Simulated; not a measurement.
Reactions of C2H6OZn, SMILES `CO[CH2][ZnH]`.

Calculated with an electronic-structure code (gas phase, PBE0-D4/def2-TZVP geometries, no zero-point term in ΔE). CCSD(T)/CBS adds triple-zeta CCSD(T) − MP2 to the extrapolated MP2 energy (def2 sets, frozen cores). This one scheme is used for every species. DFT in def2-TZVPP. For Ge outer-core shells are correlated without core-valence functions, which leaves a few kJ/mol of doubt a bond. Scalar relativity is left out up to krypton. One conformer a species, not always the lowest.

```tsv
reaction	r2SCAN-D4 (kJ/mol)	CCSD/CBS(def2) (kJ/mol)	ωB97X-V (kJ/mol)	CCSD(T)/CBS(def2) (kJ/mol)
`CO[CH2][ZnH]` + CH₃SH → `C[S][ZnH]` + `COC`	-122	-121	-117	-120
`CO[CH2][ZnH]` + `CCCOC` → `C[CH2][ZnH]` + `COCCOC`	-5	-3	-4	-4
`CO[CH2][ZnH]` + `[AlH2][BH][GeH3]` → `[CH3][GeH2][BH][AlH2]` + `O[CH2][ZnH]`	-55	-57	-49	-58
`CO[CH2][ZnH]` + `CNC` → `C[N](C)[ZnH]` + `COC`	-47	-43	-43	-44
`CO[CH2][ZnH]` + `O[SiH2]F` → `[F][ZnH]` + `COC[SiH2]O`	47	50	46	49
```

Largest T1 diagnostic: 0.018, for `[F][ZnH]`.

Wall times of runs on species here: PBE0-D4/def2-TZVP vibrational analysis (14 runs), 7.5 s to 3.6 min each. They ran on 2 to 4 threads of various AMD EPYC, Arm Neoverse and Intel Xeon processors (where recorded), plus one NVIDIA H100 GPU for one of the runs. Some shared hosts and GPUs; development build.
